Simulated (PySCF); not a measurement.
HBFIO, singlet, at a GFN2-xTB geometry (core potentials on I).

Here is a job for PySCF.
```python
from pyscf import gto, scf, dft

mol = gto.M(
    atom='''
B     0.076664   -1.122590    0.653686
F    -0.984849   -1.916422    0.701018
I    -0.045774    0.692687   -0.402784
O     1.204536   -1.447417    1.254019
H     1.270080   -2.272346    1.737802
''',
    basis='def2-sv(p)',
    ecp={'I': 'def2-sv(p)'},
    charge=0,
    spin=0,
    verbose=4,
    max_memory=1800,
)

mf = dft.RKS(mol)
mf.xc = 'r2scan'
mf = mf.density_fit(auxbasis='def2-universal-jkfit')
mf.kernel()
```

Predict the dipole moment from DF-R2SCAN/def2-SV(P) (PySCF).

2.41 D

Give the nuclear repulsion energy at the level DF-R2SCAN/def2-SV(P).

168.4189 Eh
